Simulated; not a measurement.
Two members of one family (Series Cp2HfX2), computed with an electronic-structure code in the gas phase; def2 core potentials for Hf, no spin–orbit coupling. A negative affinity means that the extra electron isn't bound at that geometry and level; within about 0.2 eV of zero the sign isn't settled. Binding counts from free atoms in the multiplicity of their measured ground term, without zero-point energy. Sets without diffuse functions give affinities that are too small. Names give formal oxidation states. A dash marks a value that wasn't run or was left out as unsound. The structures are stationary points that may keep the symmetry of their start. Remarks come from the PBE and PBE0 runs and from stability tests at other levels; not every state was tested. A HOMO above zero means that the electron is unbound at that level and held by the basis, or that self-interaction error raises the level; the energy of removing that electron tells which. HOMO above LUMO (over both spins in singlets and doublets, within one spin in higher multiplets; at PBE or PBE0), or a gap under 0.15 eV within one spin, warns that the state may not be the lowest or that an electron is smeared out.

First: HfCp2Br2 (singlet, charge 0, PBE-D4/def2-SVP geometry).

```tsv
atom	x (Å)	y (Å)	z (Å)
Hf1	0.2569	-0.1210	0.6290
C2	-0.2992	1.7003	-1.0275
C3	0.9698	2.0395	-0.4787
C4	0.7784	2.3706	0.8996
C5	-0.6006	2.2237	1.2011
C6	-1.2695	1.7833	0.0172
H7	-0.4974	1.4298	-2.0713
H8	1.9265	2.0514	-1.0153
H9	1.5658	2.6556	1.6075
H10	-1.0641	2.3782	2.1807
H11	-2.3441	1.5792	-0.0756
C12	-1.0419	-1.3389	-1.1475
C13	-1.1306	-2.1645	0.0062
C14	0.1768	-2.6533	0.3036
C15	1.0701	-2.1532	-0.6866
C16	0.3272	-1.3236	-1.5747
H17	-1.8786	-0.8236	-1.6346
H18	-2.0385	-2.3668	0.5867
H19	0.4498	-3.2862	1.1574
H20	2.1475	-2.3417	-0.7335
H21	0.7290	-0.7998	-2.4500
Br22	2.7063	-0.2807	1.4303
Br23	-0.9394	-0.5585	2.8759
```

```json
{"level": "PBE-D4/def2-SVP", "HOMO (eV)": "-5.79", "LUMO (eV)": "-2.56", "gap (eV)": "3.23", "vertical IE (eV)": "8.00", "vertical EA (eV)": "0.39", "vertical triplet (eV)": "3.24", "binding per atom (eV)": "5.11"}
{"level": "PBE-D4/def2-TZVP", "HOMO (eV)": "-5.81", "LUMO (eV)": "-2.58", "gap (eV)": "3.23", "vertical IE (eV)": "–", "vertical EA (eV)": "–", "vertical triplet (eV)": "–", "binding per atom (eV)": "5.05"}
{"level": "r2SCAN-D4/def2-TZVP", "HOMO (eV)": "-6.03", "LUMO (eV)": "-2.45", "gap (eV)": "3.58", "vertical IE (eV)": "–", "vertical EA (eV)": "–", "vertical triplet (eV)": "–", "binding per atom (eV)": "4.94"}
{"level": "PBE0-D4/def2-SVP", "HOMO (eV)": "-6.87", "LUMO (eV)": "-1.81", "gap (eV)": "5.06", "vertical IE (eV)": "8.41", "vertical EA (eV)": "0.45", "vertical triplet (eV)": "3.59", "binding per atom (eV)": "5.02"}
{"level": "PBE0-D4/def2-TZVP", "HOMO (eV)": "-6.83", "LUMO (eV)": "-1.77", "gap (eV)": "5.06", "vertical IE (eV)": "–", "vertical EA (eV)": "–", "vertical triplet (eV)": "–", "binding per atom (eV)": "4.97"}
```

Metal–donor distances: 10 × C 2.51 to 2.56 Å, 2 × Br 2.58 Å. Remarks: HOMO above zero (-1 doublet), gap within one spin near zero at PBE or PBE0 (triplet).

Second: HfCp2(OH)2 (singlet, charge 0, PBE-D4/def2-SVP geometry).

```csv
atom,x (Å),y (Å),z (Å)
Hf1,-0.457,-0.170,-0.196
C2,0.495,1.012,1.867
C3,-0.728,0.414,2.283
C4,-1.796,1.073,1.603
C5,-1.232,2.083,0.772
C6,0.185,2.039,0.921
H7,1.497,0.738,2.216
H8,-0.835,-0.428,2.977
H9,-2.860,0.822,1.691
H10,-1.782,2.769,0.118
H11,0.905,2.692,0.412
C12,0.723,-1.462,-2.071
C13,1.034,-2.155,-0.868
C14,1.832,-1.299,-0.055
C15,2.036,-0.079,-0.774
C16,1.346,-0.178,-2.013
H17,0.094,-1.829,-2.890
H18,0.708,-3.167,-0.597
H19,2.235,-1.544,0.936
H20,2.626,0.780,-0.430
H21,1.274,0.602,-2.780
O22,-1.640,-1.662,0.426
H23,-1.784,-2.454,-0.118
O24,-1.501,0.493,-1.771
H25,-2.374,0.907,-1.660
```

Question: What does the change do? Estimate second minus first.

Answer: 
```
              level  Δ HOMO (eV)  Δ LUMO (eV)  Δ gap (eV)  Δ vertical IE (eV)  Δ vertical EA (eV)  Δ vertical triplet (eV)  Δ binding per atom (eV)
    PBE-D4/def2-SVP         0.28         1.53        1.26               -0.16               -1.58                     1.12                     0.04
   PBE-D4/def2-TZVP         0.29         1.50        1.21                   –                   –                        –                     0.03
r2SCAN-D4/def2-TZVP         0.32         1.55        1.23                   –                   –                        –                     0.03
   PBE0-D4/def2-SVP         0.27         1.65        1.38               -0.22               -1.77                     1.25                     0.01
  PBE0-D4/def2-TZVP         0.28         1.59        1.31                   –                   –                        –                     0.01
```

Metal–donor distances: 10 × C 2.56 to 2.57 Å, 2 × O 2.00 Å. Remarks: HOMO above zero (-1 doublet).

Wall-clock times with 23 to 25 atoms in the input: PBE-D4/def2-SVP single point (8 runs), 2.1 to 27 s each; PBE-D4/def2-TZVP single point (2 runs), 3.8 to 25 s each; PBE0-D4/def2-SVP single point (8 runs), 3.5 to 75 s each; r2SCAN-D4/def2-TZVP single point (2 runs), 7 to 40 s each; PBE-D4/def2-SVP relaxation (2 runs), 17 to 39 s each; PBE0-D4/def2-TZVP single point (2 runs), 8.5 to 55 s each. They ran on 4 threads of AMD EPYC 9R45 or Arm Neoverse V1. Launch command: `dft run in.yaml --threads 4 --pin off --events-out ev --progress --plain --max-ram 6963MiB`. This isn't a like-for-like benchmark. The hosts were shared, and the program was a development build.
